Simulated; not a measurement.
Reactions of C4H7N, SMILES `CC1=NC1C`.

Program: an electronic-structure code. Geometries: PBE0-D4/def2-TZVP. ΔE: electronic, gas phase. CBS: MP2 limit from def2 TZ/QZ plus the TZ coupled-cluster correction, frozen cores. This one scheme is used for every species. def2 core potentials past Kr. For Te outer-core shells are correlated without core-valence functions, which leaves a few kJ/mol of doubt a bond. One conformer a species, not always the lowest.

```tsv
reaction	HF/CBS(def2) (kJ/mol)
`CC1=NC1C` + `N=CS` → `C/N=C/S` + `CC1=NC1`	30
`CC1=NC1C` → `C1=NCCC1`	-125
`CC1=NC1C` + `BB(C)C` → `BB(C)CC` + `CC1C=N1`	48
`CC1=NC1C` + H₂ → `CC1C=N1` + CH₄	-47
`CC1=NC1C` → `CCCC#N`	-178
`CC1=NC1C` + `[SiH3][SiH2][TeH]` → `C[Te][SiH2][SiH3]` + `CC1C=N1`	41
`CC1=NC1C` + `CS[SiH3]` → `CCS[SiH3]` + `CC1=NC1`	10
```

Q: Give the CCSD(T)/CBS values in the same order. (An estimate is asked.)

A: Computed: 35, -122, 42, -34, -153, 24, 9 kJ/mol.

Largest T1 diagnostic: 0.014, for `N=CS`.

Wall times of runs on species here: PBE0-D4/def2-TZVP vibrational analysis (11 runs), 0.15 s to 6.6 min each. They ran on 2 to 4 threads of Arm Neoverse V1 or Arm Neoverse V2 (where recorded). Some shared hosts; development build.
